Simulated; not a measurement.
Nudged elastic band run: ClGaH6Si

The input (input.yaml):

```yaml
crystal:
  periodic: [false, false, false]
  atoms:
    - { symbol: Ga, position_ang: [-0.762881, -0.688857, -0.80196] }
    - { symbol: Si, position_ang: [0.572832, -0.485522, 1.190557] }
    - { symbol: H, position_ang: [-0.055205, -1.063509, -2.15311] }
    - { symbol: H, position_ang: [-2.329433, -0.699206, -0.741637] }
    - { symbol: H, position_ang: [0.564011, 2.195151, -1.119625] }
    - { symbol: Cl, position_ang: [-0.70916, 2.018592, -1.292883] }
    - { symbol: H, position_ang: [1.732534, 0.426412, 0.938782] }
    - { symbol: H, position_ang: [-0.163829, 0.085041, 2.352772] }
    - { symbol: H, position_ang: [1.151231, -1.788201, 1.627104] }
basis:
  gaussian: { orbitals: def2-mTZVP }
hamiltonian:
  xc: r2scanh
neb:
  order_check: false
  images: 5
  f_tol: 0.05
  max_iterations: 60
  max_displacement: 0.5
  optimiser: fire
  final_atoms:
    - { symbol: Ga, position_ang: [-1.03399044, -0.05390469, -1.555492] }
    - { symbol: Si, position_ang: [0.88219834, -0.12089793, 1.35403595] }
    - { symbol: H, position_ang: [0.08754595, -0.8489444, -2.28138057] }
    - { symbol: H, position_ang: [-2.2361895, -0.59872335, -0.73381061] }
    - { symbol: H, position_ang: [0.12535394, 0.32610772, 0.13693647] }
    - { symbol: Cl, position_ang: [-1.13817592, 2.05355705, -2.0528042] }
    - { symbol: H, position_ang: [2.23761685, 0.46234222, 1.26181338] }
    - { symbol: H, position_ang: [0.14749265, 0.379557, 2.53535651] }
    - { symbol: H, position_ang: [0.92824812, -1.59919262, 1.33534508] }
  initial_path:
    images:
      - { positions_ang: [[-0.762881, -0.688857, -0.80196], [0.572832, -0.485522, 1.190557], [-0.055205, -1.063509, -2.15311], [-2.329433, -0.699206, -0.741637], [0.564011, 2.195151, -1.119625], [-0.70916, 2.018592, -1.292883], [1.732534, 0.426412, 0.938782], [-0.163829, 0.085041, 2.352772], [1.151231, -1.788201, 1.627104]] }
      - { positions_ang: [[-0.77544889, -0.59944919, -0.90719057], [0.6212327, -0.33031654, 1.16342403], [-0.03074593, -1.1269813, -2.15240309], [-2.31427065, -0.7254766, -0.7620924], [0.37465244, 1.82565721, -0.81887608], [-0.67259731, 2.06494688, -1.35664566], [1.86375647, 0.4119102, 1.01677493], [-0.08208135, 0.17423623, 2.36147296], [1.01560253, -1.6946259, 1.45553589]] }
      - { positions_ang: [[-0.78801679, -0.51004138, -1.01242114], [0.6696334, -0.17511108, 1.13629107], [-0.00628686, -1.1904536, -2.15169618], [-2.29910831, -0.75174719, -0.7825478], [0.18529388, 1.45616342, -0.51812717], [-0.63603462, 2.11130177, -1.42040832], [1.99497894, 0.39740841, 1.09476786], [-0.0003337, 0.26343146, 2.37017391], [0.87997406, -1.6010508, 1.28396777]] }
      - { positions_ang: [[-0.80058468, -0.42063356, -1.11765171], [0.71803409, -0.01990562, 1.1091581], [0.01817221, -1.2539259, -2.15098928], [-2.28394596, -0.77801779, -0.8030032], [-0.00406467, 1.08666963, -0.21737825], [-0.59947194, 2.15765665, -1.48417098], [2.12620141, 0.38290661, 1.17276079], [0.08141395, 0.35262668, 2.37887487], [0.74434559, -1.5074757, 1.11239966]] }
      - { positions_ang: [[-0.8783866, -0.29839061, -1.26359848], [0.77275551, -0.05356972, 1.19078405], [0.04129679, -1.11893207, -2.19445304], [-2.26802714, -0.71825298, -0.779939], [0.03907486, 0.83314899, -0.09927335], [-0.77903993, 2.12295678, -1.67371539], [2.16333989, 0.40938515, 1.20244499], [0.10344018, 0.36160346, 2.43103541], [0.80564643, -1.53804801, 1.1867148]] }
      - { positions_ang: [[-0.95618852, -0.17614765, -1.40954524], [0.82747692, -0.08723382, 1.27241], [0.06442137, -0.98393824, -2.23791681], [-2.25210832, -0.65848817, -0.75687481], [0.0822144, 0.57962836, 0.01883156], [-0.95860793, 2.08825692, -1.86325979], [2.20047837, 0.43586368, 1.23212919], [0.12546642, 0.37058023, 2.48319596], [0.86694728, -1.56862031, 1.26102994]] }
      - { positions_ang: [[-1.03399044, -0.05390469, -1.555492], [0.88219834, -0.12089793, 1.35403595], [0.08754595, -0.8489444, -2.28138057], [-2.2361895, -0.59872335, -0.73381061], [0.12535394, 0.32610772, 0.13693647], [-1.13817592, 2.05355705, -2.0528042], [2.23761685, 0.46234222, 1.26181338], [0.14749265, 0.379557, 2.53535651], [0.92824812, -1.59919262, 1.33534508]] }
```

Launched with:

```bash
$ dft run input.yaml --threads 4 --pin off --max-ram 5120MiB --backend cpu --events-out ev --progress --plain --runs-dir out
```

Output, in part (warnings, iteration lines, the closing report on the highest movable image, with atoms numbered from 0):

```
NEB end point (image 0): max|allowed force component| = 1.434e-2 eV/Å (the criterion of neb.relax_end_points is 1.000e-2)
NEB end point (image 6): max|allowed force component| = 1.865e-2 eV/Å (the criterion of neb.relax_end_points is 1.000e-2)
NEB iter   1: max|band force component| = 3.280e0 eV/Å  barrier→ = 0.5731 eV  barrier← = 1.7920 eV  Δτ_max = 0.0548 Å  (166 SCF iters)
NEB iter   2: max|band force component| = 1.116e0 eV/Å  barrier→ = 0.5365 eV  barrier← = 1.7554 eV  Δτ_max = 0.0193 Å  (124 SCF iters)
NEB iter   3: max|band force component| = 9.636e-1 eV/Å  barrier→ = 0.5087 eV  barrier← = 1.7276 eV  Δτ_max = 0.0363 Å  (125 SCF iters)
NEB iter   4: max|band force component| = 6.649e-1 eV/Å  barrier→ = 0.4648 eV  barrier← = 1.6837 eV  Δτ_max = 0.0111 Å  (131 SCF iters)
NEB iter   5: max|band force component| = 5.780e-1 eV/Å  barrier→ = 0.4521 eV  barrier← = 1.6710 eV  Δτ_max = 0.0204 Å  (121 SCF iters)
NEB iter   6: max|band force component| = 4.213e-1 eV/Å  barrier→ = 0.4318 eV  barrier← = 1.6507 eV  CI = image 3  Δτ_max = 0.0255 Å  (126 SCF iters)
NEB iter   7: max|band force component| = 4.109e-1 eV/Å  barrier→ = 0.4209 eV  barrier← = 1.6398 eV  CI = image 3  Δτ_max = 0.0347 Å  (122 SCF iters)
NEB iter   8: max|band force component| = 4.060e-1 eV/Å  barrier→ = 0.4271 eV  barrier← = 1.6460 eV  CI = image 3  Δτ_max = 0.0402 Å  (131 SCF iters)
NEB iter   9: max|band force component| = 3.436e-1 eV/Å  barrier→ = 0.4454 eV  barrier← = 1.6643 eV  CI = image 3  Δτ_max = 0.0069 Å  (128 SCF iters)
NEB iter  10: max|band force component| = 3.103e-1 eV/Å  barrier→ = 0.4462 eV  barrier← = 1.6651 eV  CI = image 3  Δτ_max = 0.0130 Å  (114 SCF iters)
NEB iter  11: max|band force component| = 3.017e-1 eV/Å  barrier→ = 0.4470 eV  barrier← = 1.6659 eV  CI = image 3  Δτ_max = 0.0176 Å  (118 SCF iters)
NEB iter  12: max|band force component| = 2.906e-1 eV/Å  barrier→ = 0.4457 eV  barrier← = 1.6646 eV  CI = image 3  Δτ_max = 0.0215 Å  (120 SCF iters)
NEB iter  13: max|band force component| = 2.332e-1 eV/Å  barrier→ = 0.4398 eV  barrier← = 1.6587 eV  CI = image 3  Δτ_max = 0.0250 Å  (122 SCF iters)
NEB iter  14: max|band force component| = 2.559e-1 eV/Å  barrier→ = 0.4283 eV  barrier← = 1.6471 eV  CI = image 3  Δτ_max = 0.0264 Å  (123 SCF iters)
NEB iter  15: max|band force component| = 2.532e-1 eV/Å  barrier→ = 0.4143 eV  barrier← = 1.6332 eV  CI = image 3  Δτ_max = 0.0276 Å  (122 SCF iters)
NEB iter  16: max|band force component| = 2.350e-1 eV/Å  barrier→ = 0.4037 eV  barrier← = 1.6226 eV  CI = image 3  Δτ_max = 0.0053 Å  (126 SCF iters)
NEB iter  17: max|band force component| = 2.009e-1 eV/Å  barrier→ = 0.4033 eV  barrier← = 1.6222 eV  CI = image 3  Δτ_max = 0.0101 Å  (110 SCF iters)
NEB iter  18: max|band force component| = 1.629e-1 eV/Å  barrier→ = 0.4033 eV  barrier← = 1.6222 eV  CI = image 3  Δτ_max = 0.0138 Å  (116 SCF iters)
NEB iter  19: max|band force component| = 1.226e-1 eV/Å  barrier→ = 0.4041 eV  barrier← = 1.6229 eV  CI = image 3  Δτ_max = 0.0156 Å  (115 SCF iters)
NEB iter  20: max|band force component| = 1.161e-1 eV/Å  barrier→ = 0.4049 eV  barrier← = 1.6238 eV  CI = image 3  Δτ_max = 0.0153 Å  (114 SCF iters)
NEB iter  21: max|band force component| = 1.220e-1 eV/Å  barrier→ = 0.4053 eV  barrier← = 1.6242 eV  CI = image 3  Δτ_max = 0.0153 Å  (113 SCF iters)
NEB iter  22: max|band force component| = 1.571e-1 eV/Å  barrier→ = 0.4052 eV  barrier← = 1.6241 eV  CI = image 3  Δτ_max = 0.0029 Å  (118 SCF iters)
NEB iter  23: max|band force component| = 1.148e-1 eV/Å  barrier→ = 0.4050 eV  barrier← = 1.6239 eV  CI = image 3  Δτ_max = 0.0050 Å  (98 SCF iters)
NEB iter  24: max|band force component| = 8.989e-2 eV/Å  barrier→ = 0.4047 eV  barrier← = 1.6236 eV  CI = image 3  Δτ_max = 0.0066 Å  (106 SCF iters)
NEB iter  25: max|band force component| = 7.969e-2 eV/Å  barrier→ = 0.4043 eV  barrier← = 1.6232 eV  CI = image 3  Δτ_max = 0.0080 Å  (109 SCF iters)
NEB iter  26: max|band force component| = 9.243e-2 eV/Å  barrier→ = 0.4038 eV  barrier← = 1.6227 eV  CI = image 3  Δτ_max = 0.0094 Å  (112 SCF iters)
NEB iter  27: max|band force component| = 8.175e-2 eV/Å  barrier→ = 0.4033 eV  barrier← = 1.6221 eV  CI = image 3  Δτ_max = 0.0107 Å  (113 SCF iters)
NEB iter  28: max|band force component| = 6.506e-2 eV/Å  barrier→ = 0.4028 eV  barrier← = 1.6216 eV  CI = image 3  Δτ_max = 0.0123 Å  (114 SCF iters)
NEB iter  29: max|band force component| = 7.665e-2 eV/Å  barrier→ = 0.4024 eV  barrier← = 1.6213 eV  CI = image 3  Δτ_max = 0.0141 Å  (111 SCF iters)
NEB iter  30: max|band force component| = 7.737e-2 eV/Å  barrier→ = 0.4024 eV  barrier← = 1.6213 eV  CI = image 3  Δτ_max = 0.0024 Å  (114 SCF iters)
NEB iter  31: max|band force component| = 7.817e-2 eV/Å  barrier→ = 0.4024 eV  barrier← = 1.6213 eV  CI = image 3  Δτ_max = 0.0043 Å  (100 SCF iters)
NEB iter  32: max|band force component| = 8.018e-2 eV/Å  barrier→ = 0.4025 eV  barrier← = 1.6214 eV  CI = image 3  Δτ_max = 0.0062 Å  (107 SCF iters)
NEB iter  33: max|band force component| = 6.635e-2 eV/Å  barrier→ = 0.4025 eV  barrier← = 1.6213 eV  CI = image 3  Δτ_max = 0.0083 Å  (111 SCF iters)
NEB iter  34: max|band force component| = 5.606e-2 eV/Å  barrier→ = 0.4023 eV  barrier← = 1.6212 eV  CI = image 3  Δτ_max = 0.0104 Å  (111 SCF iters)
NEB iter  35: max|band force component| = 5.574e-2 eV/Å  barrier→ = 0.4020 eV  barrier← = 1.6209 eV  CI = image 3  Δτ_max = 0.0116 Å  (112 SCF iters)
NEB iter  36: max|band force component| = 3.942e-2 eV/Å  barrier→ = 0.4016 eV  barrier← = 1.6205 eV  CI = image 3  Δτ_max = 0.0000 Å  (233 SCF iters)
Total energy: -72872.95948320 eV, -2678.0318659414 hartree
Atom 0 at    -0.752349    -0.458261    -1.020102 Å, force     0.004726    -0.028633     0.010173 eV/Å
Atom 1 at     0.649866    -0.161818     1.067758 Å, force    -0.000900    -0.016004     0.000371 eV/Å
Atom 2 at     0.106483    -1.074555    -2.154833 Å, force    -0.006278     0.004112    -0.011702 eV/Å
Atom 3 at    -2.244072    -0.642771    -0.636977 Å, force     0.000854    -0.003339    -0.005699 eV/Å
Atom 4 at     0.014104     1.143204    -0.325803 Å, force    -0.002253     0.027021    -0.004900 eV/Å
Atom 5 at    -0.540544     2.018541    -1.420541 Å, force     0.004256     0.017251     0.008372 eV/Å
Atom 6 at     2.004128     0.445637     0.991857 Å, force    -0.006703    -0.001891    -0.006667 eV/Å
Atom 7 at    -0.064429     0.363855     2.258351 Å, force     0.000316     0.011245    -0.009977 eV/Å
Atom 8 at     0.826913    -1.633930     1.240290 Å, force     0.005984    -0.009762     0.020029 eV/Å
Dipole moment:     0.047138    -0.196595     0.131855 e Å
```

The run converged. Another band between the same ends (5 images) ends at a top of the same energy, where a vibrational analysis finds 1 clearly imaginary mode. The orbitals stay closed-shell, which can raise the energy where a bond breaks towards radicals; this wasn't checked here.

Final band (atoms are numbered from 1 in the order of the input):

```tsv
image	path coordinate (Å)	energy (kJ/mol)	Ga1–Si2 (Å)	H5–Cl6 (Å)	Ga1–Cl6 (Å)
0	0.00	0.0	2.41	1.30	2.75
1	0.62	3.9	2.41	1.30	2.73
2	1.23	20.1	2.43	1.32	2.75
3	1.85	38.8	2.53	1.51	2.52
4	2.46	-44.7	2.81	2.09	2.28
5	3.08	-110.6	3.16	2.65	2.18
6	3.69	-117.6	3.48	3.06	2.17
```

Run time: 11 min on 4 threads of Arm Neoverse N1 (shared host), peak memory 0.25 GiB.
